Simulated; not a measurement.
Calculated with an electronic-structure code (gas phase, PBE0-D4/def2-TZVP geometries, no zero-point term in ΔE). CBS: MP2 limit from def2 TZ/QZ plus the TZ coupled-cluster correction, frozen cores. This one scheme is used for every species. DFT in def2-TZVPP. Elements past krypton have def2 core potentials. For Sn outer-core shells are correlated without core-valence functions, which leaves a few kJ/mol of doubt a bond. Each species was taken in one conformer, which may not be the lowest. Close contacts that the SMILES don't draw, and that count in the energies: Cl···B 2.10 Å in `[BH2][SnH2][CH2]Cl`.

`[BH2][SnH2][CH2]Cl` + H₂O → `[BH2][SnH2][OH]` + `CCl`  (formal hydrolysis of the Sn–C bond)

```csv
species,BLYP-D4 energy (Eh)
`[BH2][SnH2][CH2]Cl`,-740.95198
H₂O,-76.44924
`[BH2][SnH2][OH]`,-317.29906
`CCl`,-500.11489
```

Work out ΔE.

ΔE = (-317.29906) + (-500.11489) − (-740.95198) − (-76.44924) = -0.01273 Eh = -33.4 kJ/mol. CCSD(T)/CBS gives -23.5 kJ/mol.

Largest T1 diagnostic among the species: 0.014.

In def2-TZVPP, CCSD(T) changes the Hartree–Fock value by +67.3 kJ/mol (the triples alone add +10.5 kJ/mol) and MP2 changes it by +76.9 kJ/mol. From BLYP to BHLYP (50 % exact exchange), in def2-TZVPP and without D4, ΔE moves by −8.0 kJ/mol.

Wall times of runs on species here (3 to 10 atoms): BLYP-D4/def2-TZVPP single point (4 runs), 0.2 to 2.2 s each; PBE0-D4/def2-TZVP vibrational analysis (4 runs), 0.8 s to 2.2 min each. They ran on 2 to 4 threads of Arm Neoverse V1 or Arm Neoverse V2 (where recorded). Some hosts were shared, so the times are rough. The program was a development build.
